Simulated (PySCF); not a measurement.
CH10GeO2Si2

The system: CH10GeO2Si2, a small molecule; neutral, singlet. The structure, one conformer, was relaxed in the gas phase by PBE0-D3(BJ)/def2-SVP. No frequency run checks that it is a minimum.

SMILES: [OH][GeH]([CH2][SiH3])[O][SiH3]

Coordinates in Å:
```
Ge1    -0.748    0.389   -1.150
O2      0.094    1.823   -0.526
Si3     1.223    2.133    0.649
C4     -1.387   -0.698    0.314
Si5    -0.094   -1.920    0.956
O6      0.443   -0.646   -1.963
H7     -1.783    0.942   -2.140
H8      0.738    1.674    1.989
H9      2.517    1.444    0.356
H10     1.450    3.606    0.695
H11    -1.694   -0.023    1.129
H12    -2.284   -1.252   -0.007
H13    -0.552   -2.474    2.268
H14     1.212   -1.228    1.174
H15     0.091   -3.049    0.001
H16     0.908   -0.221   -2.691
```

Shieldings: GIAO PBE0/pcSseg-1. Shifts are against computed references at the same level: C TMS (σ 184.4 ppm), H TMS (σ 31.27 ppm), Si TMS (σ 352.0 ppm). Core levels by delta-SCF with SCAN, pcX-2 on the ionised atom and pcseg-1 elsewhere, spin-free X2C (2p3/2 is the spin-free 2p value less a third of a first-order spin-orbit splitting); from the vacuum level, for chosen atoms.

(1) Give the shieldings and core levels atom by atom.

(2) Which of Si3, Si5 holds its core electrons tightest, and by how much against the loosest?

(3) By CAM-B3LYP/def2-SVPD (TDDFT singlets, Tamm-Dancoff triplets, ionisation by delta-SCF), where does absorption start, and what does vertical ionisation take?

Results:

(1) 
| atoms | bonded to | σ (ppm) | δ (ppm) | core level (eV) |
| --- | --- | --- | --- | --- |
| Ge1 | 1 C + 2 O + 1 H | 1281.1 | - | - |
| O2 | 1 Ge + 1 Si | 289.1 | - | 1s 537.26 |
| Si3 | 1 O + 3 H | 390.2 | -38.2 | 2p3/2 107.20 |
| C4 | 1 Ge + 1 Si + 2 H | 190.8 | -6.4 | 1s 290.21 |
| Si5 | 1 C + 3 H | 422.4 | -70.4 | 2p3/2 106.64 |
| O6 | 1 Ge + 1 H | 280.5 | - | 1s 538.02 |
| H7 | 1 Ge | 25.57 | 5.69 | - |
| H8 H9 H10 | 1 Si | 26.21 | 5.06 | - |
| H11 | 1 C | 31.02 | 0.25 | - |
| H12 | 1 C | 31.07 | 0.20 | - |
| H13 H14 H15 | 1 Si | 27.08 | 4.19 | - |
| H16 | 1 O | 30.07 | 1.20 | - |

Values are those of this one static structure, with the three H of a rotating XH3 group averaged; atoms that internal rotation interchanges would show their mean in an NMR spectrum.

(2) Si3 (bonded to 1 O + 3 H), by 0.56 eV over Si5 (bonded to 1 C + 3 H).

(3) The lowest singlet lies at 7.34 eV (f 0.006), the strongest of the first 6 at 7.93 eV (f 0.048), the lowest triplet at 6.97 eV; vertical ionisation takes 10.41 eV.

Shieldings and excitations lack spin-orbit coupling, which matters at and next to atoms heavier than Zn.

Cost: 3 timed runs behind this (inputs of 16 atoms) needed 27 s to 5.7 min of wall time each, on one thread of Arm Neoverse V2. For example: PBE0/pcSseg-1 NMR shielding, 27 s; TDDFT CAM-B3LYP/def2-SVPD, 5.7 min. This isn't a like-for-like benchmark. The hosts were shared with other jobs.
